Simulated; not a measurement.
Results of a calculation; reference values are marked as such.
Species: Bi+. Configuration: [Hg] 6p2.

Code: a radial shooting solver on a logarithmic mesh with Libxc functionals. Model: scalar-relativistic Kohn-Sham, PBE, spin-polarised, spherical densities, point nucleus; open shells are filled with parallel spins first (spin-orbit coupling, left out, can overturn this in heavy ions).

Energy parts (eV):
| part | energy |
|---|---|
| total | -585874.95 |
| kinetic | 664830.81 |
| electron-nucleus | -1464144.06 |
| Hartree | 224169.21 |
| exchange-correlation | -10730.91 |

Orbitals (lengths in bohr, moments of r in powers of bohr; r(max) is where P^2 peaks):
orbital  occ.  eigenvalue (eV)    r(max)
1s up       1        -90696.97  0.009652
1s down     1        -90696.94  0.009652
2s up       1        -16302.09   0.05617
2s down     1        -16302.08   0.05617
2p up       3        -13942.52   0.04691
2p down     3        -13942.50   0.04691
3s up       1        -3941.259    0.1584
3s down     1        -3941.244    0.1584
3p up       3        -3267.342    0.1589
3p down     3        -3267.324    0.1589
3d up       5        -2591.565    0.1295
3d down     5        -2591.549    0.1295
4s up       1        -910.8748    0.3557
4s down     1        -910.8484    0.3557
4p up       3        -690.1326    0.3759
4p down     3        -690.1041    0.3759
4d up       5        -438.1312    0.3815
4d down     5        -438.0989    0.3815
4f up       7        -160.6653    0.3421
4f down     7        -160.6279    0.3421
5s up       1        -165.8734    0.7705
5s down     1        -165.7961    0.7705
5p up       3        -103.9422    0.8602
5p down     3        -103.8633    0.8603
5d up       5         -35.2207     1.033
5d down     5         -34.9600     1.032
6s up       1         -22.6188     1.866
6s down     1         -21.3651     1.844
6p up       2         -12.0356     2.373
6p down     0         -10.5721     2.357

The highest occupied level is 6p up at -12.036 eV. For comparison, the ionisation energy in NIST's Atomic Spectra Database is 16.703 eV (measured). In exact Kohn-Sham theory the highest level is minus the ionisation energy, but local and semilocal functionals leave it too shallow, through self-interaction and a potential that decays too fast; potentials with the right tail come closer. Summed over all electrons, <r^2> = 60.20 bohr^2, which gives a Langevin (diamagnetic) susceptibility term of -47.7 x 10^-6 cm^3/mol. Spin moment in Bohr magnetons: 2. The density falls to 0.001 e/bohr^3 at r = 4.32 bohr.

Timing: the calculation behind this took 0.29 s on one thread (processor not recorded).
